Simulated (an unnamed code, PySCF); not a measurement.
BBrClF, singlet, at a GFN2-xTB geometry, with bond 3-1 at 1.4 times its length. Base run: PySCF with CASSCF(4,3)/STO-3G.

The PySCF input:
```python
from pyscf import gto, scf, mcscf
import numpy

mol = gto.Mole()
mol.atom = '''
    B    -0.63530624    0.09060175   -0.26285208
    F    -1.72139616   -0.65123299   -0.32083313
    Cl   -0.66908730    2.28261858   -1.23144089
    Br    0.85370004   -0.64998540    0.58376227
'''
mol.basis = 'sto-3g'
mol.verbose = 4
mol.build()

mf = scf.RHF(mol)
mf.kernel()
mc = mcscf.CASSCF(mf, 3, 4)
mc.fix_spin_(ss=0.0)
mc.kernel()
occ = numpy.linalg.eigvalsh(mc.fcisolver.make_rdm1(mc.ci, mc.ncas, mc.nelecas))[::-1]
ss = mc.fcisolver.spin_square(mc.ci, mc.ncas, mc.nelecas)[0]
print('natural occupations', occ.round(4), ' <S^2>', round(ss, 4))
```

Programs used: unnamed code, PySCF; a row that names a program was run with it.

The base run was repeated with changes; each row names its change, and settings that it needs were set with it.

```tsv
change	ΔE vs base (mEh)	natural occupations	<S^2> of the state
base	0.000	2.00 1.91 0.09	0.00
correction = SC-NEVPT2	-70.026	2.00 1.91 0.09	0.00
orbitals = fixed (CASCI)	(withheld)	(withheld)	0.00
solver = newton	-0.892	2.00 1.91 0.09	0.00
code = unnamed	-0.885	-	-
start = MP2 natural orbitals	-0.892	2.00 1.91 0.09	0.00
code = unnamed; correction = SC-NEVPT2, all electrons	-70.840	-	-
conv_tol = 1e-5	0.110	2.00 1.91 0.09	0.00
active space = 8 electrons, 8 orbitals	(withheld)	(withheld)	0.00
fix_spin_ = off	-0.892	2.00 1.91 0.09	0.00
active space = 2 electrons, 4 orbitals	-0.114	1.91 0.09 0.00 0.00	0.00
```

Task: Fill in the missing entries.

Result: 
- orbitals = fixed (CASCI), ΔE vs base (mEh): 26.397
- orbitals = fixed (CASCI), natural occupations: 2.00 1.99 0.01
- active space = 8 electrons, 8 orbitals, ΔE vs base (mEh): -56.243
- active space = 8 electrons, 8 orbitals, natural occupations: 1.98 1.98 1.97 1.91 0.09 0.03 0.02 0.02

Active orbitals are taken around the Fermi level unless the row says otherwise; CASSCF can end in different local minima, and two programs can end on different orbitals. State-averaged rows give the lowest state.
